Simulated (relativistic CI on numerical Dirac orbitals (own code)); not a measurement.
**Slater and spin-orbit integrals, Ac68+**

Method of calculation: Dirac-Coulomb-Breit CI, separate exchange-only KLI orbitals for each configuration, model QED (radiative potential, 1s self-energy scaled to tabulated hydrogen-like ionisation energies), unscaled Slater integrals (own radial code, finite nucleus).

Slater integrals F^k, G^k are unscaled and averaged over j, outside the closed core [Ne]; ζ comes from projecting the Hamiltonian with its Breit term on Σ l·s of the shell.

- 3s²3p⁶3d³: F^2(3d,3d) = 767610, F^4(3d,3d) = 496400, ζ(3d) = 571130 cm⁻¹; <r>(3d) = 0.1334, <r^2>(3d) = 0.02058 (bohr units).
- 3s²3p⁵3d⁴: ζ(3p) = 4.469e+06, F^2(3d,3d) = 766860, F^4(3d,3d) = 495890, F^2(3p,3d) = 661530, G^1(3p,3d) = 696890, G^3(3p,3d) = 466600, ζ(3d) = 567720 cm⁻¹; <r>(3p) = 0.148, <r^2>(3p) = 0.02551, <r>(3d) = 0.1335, <r^2>(3d) = 0.02061 (bohr units).
- 3s3p⁶3d⁴: F^2(3d,3d) = 766650, F^4(3d,3d) = 495760, G^2(3s,3d) = 555510, ζ(3d) = 569840 cm⁻¹; <r>(3s) = 0.1476, <r^2>(3s) = 0.02501, <r>(3d) = 0.1335, <r^2>(3d) = 0.02062 (bohr units).

(1) Give the Racah parameters of the d shell in 3s²3p⁶3d³.

Averages of the first 10 configurations, taken without configuration mixing, which lowers the lowest level and can move excited configurations by several eV; other configurations of the list can lie among them:

```tsv
Configuration	Parity	States	Average energy above the lowest level (eV)
3s²3p⁶3d³	even	120	324.1
3s²3p⁵3d⁴	odd	1260	1091.6
3s3p⁶3d⁴	even	420	1951.7
3s²3p⁶3d²4s	even	90	3354.4
3s²3p⁶3d²4p	odd	270	3685.6
3s²3p⁶3d²4d	even	450	3993.3
3s²3p⁵3d³4s	odd	1440	4109.2
3s²3p⁶3d²4f	odd	630	4183.5
3s²3p⁵3d³4p	even	4320	4440.8
3s3p⁶3d³4s	even	480	4973.6
```

Answers

(1) B = F²/49 − 5F⁴/441 = 10037 cm⁻¹ and C = 35F⁴/441 = 39397 cm⁻¹.

Cost: the calculation behind this took 2.1 s (wall time) on one thread of Arm Neoverse N1. The host was shared with other jobs, which can slow a run.
